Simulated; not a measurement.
Born–Oppenheimer molecular dynamics of a periodic cell of 14 atoms, Ac₁₂HCl (surface Ac(111), adsorbate HCl). It starts from a relaxed structure.

Level of theory: DFT PBEsol, scalar-relativistic, plane waves, PAW. Settings: accuracy low, cutoff 600 eV, k mesh 2x2x1, fermi-dirac smearing 0.1 eV, no spin polarisation.

```yaml
ensemble: NVT, Nosé–Hoover chain
time_step: 0.5 fs
steps_asked: 120
set_temperature: 700 K
thermostat: time constant 10 fs, chain length 1
atoms_held: 1 to 4
seed: 650816
```

First frame:

```xyz
14
Lattice="7.5095 0.0000 0.0000 3.7547 6.5034 0.0000 0.0000 0.0000 20.1315" Properties=species:S:1:pos:R:3
Ac 1.877 1.084 1.000
Ac 5.632 1.084 1.000
Ac 3.755 4.336 1.000
Ac 7.510 4.336 1.000
Ac 0.038 2.180 4.001
Ac 3.751 2.138 4.043
Ac 1.860 5.441 4.382
Ac 5.597 5.417 3.994
Ac 0.175 -0.191 7.328
Ac 3.899 0.247 7.549
Ac 1.666 3.205 7.325
Ac 5.661 3.255 6.873
Cl 4.653 0.659 10.633
H 3.731 0.090 11.373
```

Q: What does the run give?

A: All steps were run.

```
steps done                                               : 120
time covered                                             : 60 fs
mean temperature over the second half                    : 700 K
spread of the potential energy over the second half      : 3.3 meV per atom
mean potential energy of the second half above the start : 12.9 meV per atom
```

The conserved energy stayed within 0.022 meV per atom of its start (net change 0.0025 meV per atom), so the integration is sound. A run of 0.06 ps of so small a system gives no equilibrium averages. Limits of this set-up: coarse k mesh, slab without dipole correction, no dispersion correction for a molecule that may bind weakly, a typed lattice constant that wasn't relaxed here, low accuracy level.

Q: What happens to the structure?

A: Mean squared displacements from the first frame to the last: Ac 0.02 Å², Cl 0.11 Å², H 2.18 Å². This is one draw of velocities; another would differ in detail.

Q: How do temperature and energy run in time?

A: 
```csv
time (fs),T (K),potential energy less start (eV),conserved less start (meV/atom)
0,700,0.000,0.00
5,696,0.007,0.00
10,678,0.037,0.02
15,686,0.043,0.01
20,694,0.058,0.00
25,695,0.087,0.01
30,701,0.115,0.02
35,712,0.133,0.01
40,721,0.143,0.00
45,708,0.175,0.01
50,683,0.216,0.02
55,685,0.229,0.01
60,688,0.252,0.00
```

Run time: 21 min on 4 threads of Intel(R) Xeon(R) Platinum 8488C (Sapphire Rapids), on a shared host, peak memory 6.6 GiB.
